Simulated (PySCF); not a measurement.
# Telling isomers of C₃H₁₁ClSi₃ apart by NMR

Theoretical values (PySCF): coordinates at the GFN2-xTB level, PBE0/pcSseg-1 with gauge-including orbitals. One computed conformer, isolated molecule, non-relativistic, rapidly exchanging positions averaged.

Chemical shifts δ = σref − σ; ¹H (31.72 ppm) and ¹³C (186.93 ppm) against TMS, all at this level. Where no couplings were computed, multiplicities follow the n + 1 count of equivalent neighbours, and m marks all less simple cases (inequivalent or close neighbours, rings, F or P nearby). Shifts are as computed. Against solution values, carbons near 30 ppm lie about +3 ppm off and those near 130 ppm about +5 ppm; carbons on Cl a further +6 ppm. Of 1211 compounds with measured shifts, 218 miss one by over three times the rms of a fit or turn the order of signals round; such compounds aren't used in these exercises. Carbons bonded to Cl come out too deshielded.

(1) Tabulate the signals of `[SiH3]/C=C(/Cl)[SiH2]C[SiH3]`, `ClC1[SiH2]C[SiH2]C[SiH2]1`, `[SiH3][C@@H]1CC[Si@@H]1[SiH2]Cl` and their relative energies.

(2) What is the quickest way to tell [SiH3]/C=C(/Cl)[SiH2]C[SiH3] from ClC1[SiH2]C[SiH2]C[SiH2]1?

(3) What is the quickest way to tell [SiH3]/C=C(/Cl)[SiH2]C[SiH3] from [SiH3][C@@H]1CC[Si@@H]1[SiH2]Cl?

(4) What is the quickest way to tell ClC1[SiH2]C[SiH2]C[SiH2]1 from [SiH3][C@@H]1CC[Si@@H]1[SiH2]Cl?

Answers

(1) 
| SMILES | carbon types | δC | δH | E rel. (kcal/mol) |
| --- | --- | --- | --- | --- |
| [SiH3]/C=C(/Cl)[SiH2]C[SiH3] | 1×C 1×CH 1×CH2 | 162.6, 140.5, -13.3 | 6.98 (q, 1H), 4.66 (t, 2H), 4.24 (d, 3H), 4.02 (t, 3H), 0.03 (m, 2H) | 41.1 |
| ClC1[SiH2]C[SiH2]C[SiH2]1 | 1×CH 2×CH2 | 29.7, -12.5 | 4.72 (m, 1H), 4.61 (m, 2H), 4.56 (m, 2H), 4.36 (m, 1H), 2.82 (m, 1H), 0.44 (m, 2H), -0.39 (m, 2H) | 0.0 |
| [SiH3][C@@H]1CC[Si@@H]1[SiH2]Cl | 1×CH 2×CH2 | 26.7, 7.5, 3.9 | 5.54 (m, 1H), 5.41 (m, 1H), 5.21 (m, 1H), 4.04 (d, 3H), 2.78 (m, 1H), 2.06 (m, 1H), 1.48 (m, 1H), 1.42 (m, 1H), 1.31 (m, 1H) | 9.1 |

Energies are electronic energies at PBE0/pcSseg-1 on these geometries, without zero-point or thermal terms, each for the one conformer computed, which needn't be the lowest.

(2) Count the carbon signals: 3 against 2. The first has a fully substituted alkene carbon (C) at 162.6 ppm, the second an sp3 CH bonded to Cl and 2 Si at 29.7 ppm. In the proton spectra the most deshielded non-exchanging signals are 6.98 (q, 1H) and 4.72 (m, 1H).

(3) Both give the same number of carbon signals, but DEPT or the intensities differ. The first has a fully substituted alkene carbon (C) at 162.6 ppm, the second an sp3 CH bonded to 2 Si at 3.9 ppm. Their most deshielded carbons lie at 162.6 and 26.7 ppm. In the proton spectra the most deshielded non-exchanging signals are 6.98 (q, 1H) and 5.54 (m, 1H).

(4) Count the carbon signals: 2 against 3. The first has an sp3 CH bonded to Cl and 2 Si at 29.7 ppm, the second an sp3 CH2 in a ring at 26.7 ppm. In the proton spectra the most deshielded non-exchanging signals are 4.72 (m, 1H) and 5.54 (m, 1H).

Timing: 3 timed runs behind this (PBE0/pcSseg-1 NMR shielding; inputs of 18 atoms) took 47 to 82 s of wall time each, on one thread of Arm Neoverse N1 or Arm Neoverse V1. The hosts were shared with other jobs, which can slow a run.
